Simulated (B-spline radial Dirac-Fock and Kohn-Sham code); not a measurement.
**Elastic scattering of 49.9 keV electrons by neutral roentgenium**

Method: relativistic (Dirac) partial waves in the static field of the Dirac-Fock atom with Furness-McCarthy exchange, without polarisation or absorption potentials. Computed with a radial atomic solver.

```tsv
θ (°)	dσ/dΩ (a₀²/sr)	Sherman function
5	7.60	0.000
10	0.911	0.003
15	0.254	0.002
20	0.105	-0.006
25	0.0533	-0.019
30	0.0300	-0.029
35	0.0180	-0.027
40	0.0114	-0.007
45	0.00755	0.034
50	0.00518	0.096
55	0.00369	0.169
60	0.00273	0.241
65	0.00210	0.293
70	0.00167	0.308
75	0.00138	0.275
80	0.00119	0.191
85	0.00105	0.064
90	0.000969	-0.088
95	0.000918	-0.245
100	0.000891	-0.389
105	0.000884	-0.507
110	0.000892	-0.592
115	0.000910	-0.644
120	0.000936	-0.665
125	0.000967	-0.660
130	0.00100	-0.635
135	0.00104	-0.595
140	0.00108	-0.543
145	0.00111	-0.484
150	0.00114	-0.420
155	0.00117	-0.353
160	0.00120	-0.284
165	0.00122	-0.214
170	0.00123	-0.143
175	0.00124	-0.071
```

The total elastic cross section is 1.65 a₀², the first transport cross section 0.0251 a₀² and the second, weighted with (3/2) sin²θ, 0.0464 a₀². The mean deflection is ⟨1 − cos θ⟩ = 0.0153, and 0.38 % of the collisions scatter beyond 90°.

On this grid of angles the cross section has a minimum near 105°.
